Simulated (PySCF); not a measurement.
Ga(H)(Cl)2(NH3) (Cl2GaH4N), SMILES N.[Cl][GaH][Cl] (of its parts, which are bonded in the computed structure), neutral, multiplicity 1. Atoms are numbered in the order given.

```xyz
8

Ga     0.5368    -0.1034     0.0000
H      2.0554    -0.4467     0.0000
Cl    -0.3731     0.6923     1.8226
Cl    -0.3731     0.6923    -1.8226
N     -0.5369    -1.9043     0.0000
H     -1.1348    -1.8969     0.8288
H      0.0150    -2.7622     0.0000
H     -1.1348    -1.8969    -0.8288
```
Charge 0, spin multiplicity 1.

The structure is a stationary point at PBE0-D3(BJ)/def2-SVP. The structure was generated by enumeration; whether it is a known compound was not checked.

Calculation: CAM-B3LYP/def2-TZVP run with PySCF.

ESP charges are fitted to the potential on shells at 1.4 to 2.0 van der Waals radii. Atomic charges (e):

```csv
atom,IAO,ESP fit,Löwdin,meta-Löwdin,Mulliken
Ga1,0.65,0.55,-0.52,0.51,0.46
H2,-0.16,-0.16,-0.10,-0.09,-0.09
Cl3,-0.39,-0.33,0.09,-0.37,-0.34
Cl4,-0.39,-0.33,0.09,-0.37,-0.34
N5,-0.62,-0.76,-0.11,-0.48,-0.55
H6,0.30,0.34,0.18,0.27,0.29
H7,0.30,0.36,0.18,0.26,0.28
H8,0.30,0.34,0.18,0.27,0.29
```
